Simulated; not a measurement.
Calculated with an electronic-structure code (gas phase, PBE0-D4/def2-TZVP geometries, no zero-point term in ΔE). CCSD(T)/CBS adds triple-zeta CCSD(T) − MP2 to the extrapolated MP2 energy (def2 sets, frozen cores). DFT in def2-TZVPP. HSE06 is defined as in plane-wave codes. Each species was taken in one conformer, which may not be the lowest.

Reaction (isomerisation): `C=C(C)[SiH2][AlH2]` → `C[Si]1([AlH2])CC1`

```
             level  ΔE (kJ/mol)
        r2SCANh-D4        -32.2
      CAM-B3LYP-D4        -10.8
            B2PLYP        -14.5
          PBE-QIDH        -32.4
             HSE06        -33.3
     HF/def2-TZVPP         20.5
CCSD(T)/def2-TZVPP        -14.9
SCS-MP2/def2-QZVPP        -15.0
```

Problem. What does CCSD(T)/CBS give? (An estimate is asked.)

Solution. Computed: -16.0 kJ/mol. The listed levels differ from it by -16.2, 5.2, 1.5, -16.4, -17.3, 36.5, 1.1, 1.0 kJ/mol.

Largest T1 diagnostic among the species: 0.012.

In def2-TZVPP, CCSD(T) changes the Hartree–Fock value by −35.4 kJ/mol (the triples alone add −3.5 kJ/mol) and MP2 changes it by −49.2 kJ/mol. At CCSD(T), def2-SVP lies +18.2 kJ/mol from the extrapolated value and def2-TZVPP +1.1 kJ/mol.

CCSD(T)/CBS has its own doubt, a few kJ/mol and more with outer-core shells, so smaller differences from it don't rank the levels.

Wall times of runs on species here (14 atoms): CCSD(T)/def2-SVP single point (2 runs), 2 to 2.4 s each; CCSD(T)/def2-TZVPP single point (2 runs), 2.8 to 16 min each. They ran on 4 threads of AMD EPYC 9R45 or Arm Neoverse V1 (where recorded). Some hosts were shared, so the times are rough. The program was a development build.
